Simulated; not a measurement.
Reaction (formal exchange of groups at the Sn–C bond): `C[CH](O)[SnH3]` + `BCC(C)C` → `B[CH2][SnH3]` + `CC(C)C(C)O`

Gas-phase electronic energies from the program, PBE0-D4/def2-TZVP geometries. CCSD(T)/CBS is the MP2 limit (def2-TZVPP, def2-QZVPP) plus CCSD(T) − MP2 in def2-TZVPP, frozen cores. DFT in def2-TZVPP. Elements past krypton have def2 core potentials. For Sn outer-core shells are correlated without core-valence functions, which leaves a few kJ/mol of doubt a bond. Each species was taken in one conformer, which may not be the lowest.

```json
{"level": "PBE", "ΔE (kcal/mol)": "-15.5"}
{"level": "CCSD/def2-TZVPP", "ΔE (kcal/mol)": "-16.4"}
```

Q: What does CCSD(T)/CBS give? (Estimate.)

A: the program gave: -17.1 kcal/mol. The listed levels differ from it by 1.6, 0.7 kcal/mol.

Largest T1 diagnostic among the species: 0.012.

In def2-TZVPP, CCSD(T) changes the Hartree–Fock value by −3.2 kcal/mol (the triples alone add −0.7 kcal/mol) and MP2 changes it by −4.0 kcal/mol.

CCSD(T)/CBS has its own doubt, a few kJ/mol and more with outer-core shells, so smaller differences from it don't rank the levels.

Wall times of runs on species here: PBE0-D4/def2-TZVP vibrational analysis (2 runs), 2.5 to 4.3 min each. They ran on 2 to 4 threads of Arm Neoverse V1. Shared hosts; development build.
